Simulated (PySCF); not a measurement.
Compound: C2H9NSi2.
Numbering: `[CH2:1]1[CH2:2][SiH2:3][NH:4][SiH2:5]1` (hydrogens: H6, H7 on C1; H8, H9 on C2; H10, H11 on Si3; H12 on N4; H13, H14 on Si5)

A linear-response calculation (PySCF, def2-SVPD basis, gas phase, vertical, core orbitals frozen in the response) gave these numbers; the functional is withheld.

Orbital energies (eV): HOMO-3 -9.21, HOMO-2 -8.85, HOMO-1 -8.20, HOMO -7.21, LUMO 0.29, LUMO+1 0.46, LUMO+2 0.94.

```tsv
state	E (eV)	f	main configurations (H = HOMO, L = LUMO)
S1	6.12	0.0060	H→L (98%)
S2	6.51	0.015	H→L+1 (97%)
S3	6.92	0.0023	H→L+2 (95%)
S4	7.32	0.0087	H-1→L (93%)
S5	7.40	0.013	H→L+3 (89%)
S6	7.48	0.016	H-1→L+1 (95%)
```

Triplets (Tamm–Dancoff): T1 5.80 eV, H→L (95%); T2 6.35 eV, H→L+1 (92%); T3 6.70 eV, H→L+2 (88%); T4 7.05 eV, H-1→L (80%), H-1→L+1 (11%).

Vertical ionisation energy by ΔSCF with the same functional: 9.09 eV. Mean static polarisability: 81.8 au.

Problem. Name the functional.
A. HF
B. CAM-B3LYP
C. PBE0
D. PBE

Solution. C. PBE0 is a global hybrid with 25% exact exchange. In this run −ε(HOMO) = 7.21 eV differs from the ΔSCF value by -1.88 eV, and S1 differs from the orbital gap of 7.50 eV by -1.38 eV. The ratio −ε(HOMO)/IP is 0.79. Small neutral molecules mostly give 0.7 to 0.83 with PBE0, 0.5 to 0.7 with PBE, 0.85 to 0.93 with CAM-B3LYP; with Hartree–Fock the ratio is 1 or more (Koopmans' value less the relaxation energy is the ΔSCF value). The other options: PBE, a GGA without exact exchange; HF, time-dependent Hartree–Fock, 100% exact exchange; CAM-B3LYP, range-separated, 19% exact exchange at short range and 65% at long range (ω = 0.33 bohr⁻¹).

Theory: TDDFT PBE0/def2-SVPD, vertical, gas phase, core orbitals frozen in the response (PySCF 2.14.0, density-fitted response routines). Isolated species at its PBE0-D3(BJ)/def2-SVP geometry (one conformer only).

Time: 97 s of wall time. Hardware: one thread of an Arm Neoverse V1, no GPU, on a shared host.
